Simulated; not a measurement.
The gradient vanishes at this geometry of WO(OH)4 (point group C1).

```xyz
10

W      0.1622    -0.1535    -0.3284
O      1.0475    -0.0503    -1.7927
O      0.6371     1.4613     0.6629
H      1.5980     1.6039     0.7365
O     -1.4830     0.8785    -0.4770
H     -1.3656     1.8117    -0.2265
O     -1.0881    -1.5856    -0.5520
H     -2.0410    -1.4021    -0.4992
O      1.3337    -1.1942     0.7651
H      1.1991    -1.3698     1.7110
```
Charge 0, spin multiplicity 1.

**Question.** A frequency calculation with PBE/def2-TZVP with def2 ECPs, restricted follows. What does it show?

**Answer.** Minimum. Harmonic wavenumbers (cm⁻¹): 78, 97, 222, 232, 258, 274, 310, 349, 365, 441, 457, 567 (the lowest ones). Spin–orbit coupling is left out, which matters for heavy atoms.
